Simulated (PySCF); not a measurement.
CH2Cl, doublet, at a GFN2-xTB geometry; MP2/def2-SVP run with PySCF.

This input is right and runs as meant.

PySCF was given this input:
```python
from pyscf import gto, scf, mp

mol = gto.M(
    atom='''
C 
Cl 1 1.675952
H  1 1.069758 2 118.416997
H  1 1.069758 3 123.166006 2 -180.000000
''',
    basis='def2-svp',
    charge=0,
    spin=1,
    verbose=4,
)

mf = scf.UHF(mol)
mf.kernel()

pt = mp.MP2(mf)
pt.kernel()
print('E(MP2) = %.10f' % pt.e_tot)
mf.analyze()
```

It converges to -498.56675 Eh.

Edit:
```diff
-mf = scf.UHF(mol)
+mf = scf.RHF(mol)
 mf.kernel()
```

Task: What happens when this is run?

Result: A restricted method was typed for an open shell. The run ends without an error, but with the result of another method (restricted open-shell): -498.56408 Eh against -498.56675 Eh for the correct input (1.68 kcal/mol). Signs: <S^2> 0.75 in place of 0.76; MP2 correlation energy -0.2669 Eh in place of -0.2646 Eh.

Edit:
```diff
 H  1 1.069758 2 118.416997
-H  1 1.069758 3 123.166006 2 -180.000000
+H  1 1.069758 1 123.166006 2 -180.000000
 ''',
```

Task: Predict the outcome of the edited job.

Result: Row 4 names one atom for both the bond and the angle. The program stops before any SCF cycle: `numpy.linalg.LinAlgError: A singular matrix detected: slice(s) [0] are singular.`.

Edit:
```diff
 mf = scf.UHF(mol)
+mf.max_cycle = 3
 mf.kernel()
```

Task: Predict the outcome of the edited job.

Result: max_cycle is too small for the SCF. The run doesn't converge: `SCF not converged.`.
